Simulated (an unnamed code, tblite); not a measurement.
Species of one formula, C10H20N2O4V (quartet), each relaxed with PBE-D4/def2-SVP in the unnamed code.

The xTB rows come from tblite. Correlated methods freeze 21 core orbitals; core or outer-core shells of V are correlated, in sets that lack core-valence functions. Single mean-field runs in def2-TZVP are fitted with def2-universal-jkfit.

Run but left out: HF/STO-3G (B: ⟨S²⟩ 4.06, where a pure state has 3.75).

Other spin states weren't relaxed.

A:

```xyz
37

C    -2.720    1.194    0.309
C    -4.207    1.091    0.036
C    -2.222    2.286    1.064
C    -0.856    2.512    1.371
C    -0.463    3.740    2.167
C     2.721   -1.193   -0.311
C     4.208   -1.095   -0.033
C     2.223   -2.286   -1.065
C     0.856   -2.511   -1.371
C     0.463   -3.740   -2.166
N     0.302    1.078   -1.875
N    -0.302   -1.076    1.871
O    -2.000    0.249   -0.183
O     0.115    1.744    1.021
O     2.002   -0.246    0.180
O    -0.114   -1.742   -1.023
V     0.001    0.002   -0.002
H     1.000    0.634   -2.488
H     0.618    2.040   -1.692
H    -0.580    1.136   -2.401
H    -0.978   -0.616    2.496
H     0.586   -1.161    2.384
H    -0.647   -2.027    1.687
H    -4.785    1.935    0.459
H    -4.384    1.043   -1.059
H    -4.600    0.140    0.454
H    -2.951    3.026    1.426
H    -1.327    4.376    2.439
H     0.263    4.347    1.587
H     0.064    3.432    3.095
H     4.788   -1.921   -0.483
H     4.596   -0.127   -0.416
H     4.384   -1.085    1.063
H     2.951   -3.026   -1.426
H     1.327   -4.373   -2.442
H    -0.071   -3.433   -3.091
H    -0.259   -4.348   -1.582
```

B:

```xyz
37

C    -1.337    0.048   -2.188
C    -1.397   -0.605   -3.552
C    -1.921    1.325   -1.997
C    -1.878    2.087   -0.803
C    -2.515    3.459   -0.759
C     1.626   -2.114    1.187
C     1.931   -3.521    1.654
C     2.685   -1.245    0.823
C     2.541    0.079    0.337
C     3.768    0.854   -0.092
N    -2.323   -1.003    1.026
N    -0.051    0.754    2.624
O    -0.727   -0.637   -1.278
O    -1.303    1.703    0.289
O     0.374   -1.800    1.140
O     1.422    0.710    0.212
V    -0.385   -0.040    0.592
H    -2.080   -1.974    1.271
H    -2.846   -1.036    0.140
H    -2.964   -0.642    1.743
H    -0.421    0.285    3.461
H    -0.435    1.710    2.595
H     0.967    0.840    2.751
H    -2.030   -0.049   -4.269
H    -0.370   -0.682   -3.970
H    -1.772   -1.645   -3.458
H    -2.424    1.779   -2.863
H    -3.051    3.714   -1.693
H    -1.735    4.229   -0.576
H    -3.224    3.523    0.094
H     3.016   -3.715    1.754
H     1.437   -3.713    2.631
H     1.504   -4.255    0.937
H     3.707   -1.644    0.891
H     4.714    0.332    0.146
H     3.770    1.855    0.387
H     3.728    1.034   -1.187
```

Question: Estimate which lies lowest at each level, and how far above it the others are (eV).

Answer: 
| level | A | B |
| --- | --- | --- |
| GFN1-xTB | 0.00 | 0.03 |
| GFN2-xTB | 0.17 | 0.00 |
| HF/def2-SVP | 0.00 | 0.34 |
| PBE-D4/def2-SVP | 0.01 | 0.00 |
| PBE-D4/def2-TZVP | 0.02 | 0.00 |
| r2SCAN-D4/def2-TZVP | 0.00 | 0.04 |
| PBE0-D4/def2-SVP | 0.00 | 0.14 |
| PBE0-D4/def2-TZVP | 0.00 | 0.13 |
| B2PLYP/def2-TZVP | 0.00 | 0.14 |
| RPA@PBE/def2-SVP | 0.00 | 0.09 |
| MP2/def2-SVP | 0.00 | 0.21 |
Point groups (tolerance 0.1 Å): A not assigned, B C2. A and B have the same bonds, so they are conformers or stereoisomers.

Cost (inputs of 37 atoms), wall time on AMD EPYC 7R13, for example: PBE0-D4/def2-TZVP single point in the unnamed code (2 runs), 6 to 8 s each on one NVIDIA H100 GPU, with 2 threads; MP2/def2-SVP single point in the unnamed code (2 runs), 8 s each on one NVIDIA H100 GPU, with 2 threads; PBE-D4/def2-SVP single point in the unnamed code (2 runs), 8.5 to 9.5 s each on one NVIDIA H100 GPU, with 2 threads; PBE-D4/def2-TZVP single point in the unnamed code (2 runs), 8.5 to 9.5 s each on one NVIDIA H100 GPU, with 2 threads; r2SCAN-D4/def2-TZVP single point in the unnamed code (2 runs), 10 to 11 s each on one NVIDIA H100 GPU, with 2 threads. The times give a sense of scale, and aren't a controlled comparison. The hosts and some GPUs were shared with other jobs. The unnamed code was a development build.
